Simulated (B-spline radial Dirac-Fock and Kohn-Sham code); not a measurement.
These are calculated numbers from a radial atomic solver; the model is Dirac-Fock densities.

Q: This computed X-ray form factor belongs to an atom or ion in its tabulated ground configuration. Which?

```tsv
sin θ/λ (Å⁻¹)	f₀
0.05	82.577
0.07	82.176
0.25	73.940
0.31	70.120
0.49	58.726
1.48	26.477
1.84	20.864
2.3	16.320
2.87	13.377
```

A: Cm¹³⁺, with 83 electrons in [Xe] 4f14 5d10 5f1 6s2 6p2. f₀ tends to the number of electrons as s goes to zero, which the first rows give only roughly, and the rate of fall reflects the nuclear charge, 96.

Q: This computed X-ray form factor belongs to an atom or ion in its tabulated ground configuration. Which?

```csv
sin θ/λ (Å⁻¹),f₀
0.05,8.999
0.15,8.995
0.4,8.968
0.7,8.902
1.1,8.762
1.4,8.619
1.8,8.382
3,7.426
4,6.466
```

A: Ra⁷⁹⁺, with 9 electrons in [He] 2s2 2p5. f₀ tends to the number of electrons as s goes to zero, which the first rows give only roughly, and the rate of fall reflects the nuclear charge, 88.

Q: This computed X-ray form factor belongs to an atom or ion in its tabulated ground configuration. Which?

```tsv
sin θ/λ (Å⁻¹)	f₀
0.25	48.171
0.35	45.690
0.4	44.245
0.45	42.700
0.8	31.177
1.6	16.719
1.8	15.245
2.5	11.202
3	8.755
```

A: W²³⁺, with 51 electrons in [Kr] 4d10 4f5. f₀ tends to the number of electrons as s goes to zero, which the first rows give only roughly, and the rate of fall reflects the nuclear charge, 74.

Q: This computed X-ray form factor belongs to an atom or ion in its tabulated ground configuration. Which?

```csv
sin θ/λ (Å⁻¹),f₀
0.15,42.742
0.2,42.543
0.25,42.290
0.6,39.161
0.8,36.559
1.1,32.126
1.6,24.981
5,7.888
6,6.095
```

A: No⁵⁹⁺, with 43 electrons in [Kr] 4d7. f₀ tends to the number of electrons as s goes to zero, which the first rows give only roughly, and the rate of fall reflects the nuclear charge, 102.

Q: This computed X-ray form factor belongs to an atom or ion in its tabulated ground configuration. Which?

```tsv
sin θ/λ (Å⁻¹)	f₀
0.05	10.997
0.3	10.885
0.45	10.744
1.2	9.445
1.6	8.552
2.5	6.599
3	5.636
3.5	4.771
4	4.011
```

A: Cs⁴⁴⁺, with 11 electrons in [Ne] 3s1. f₀ tends to the number of electrons as s goes to zero, which the first rows give only roughly, and the rate of fall reflects the nuclear charge, 55.
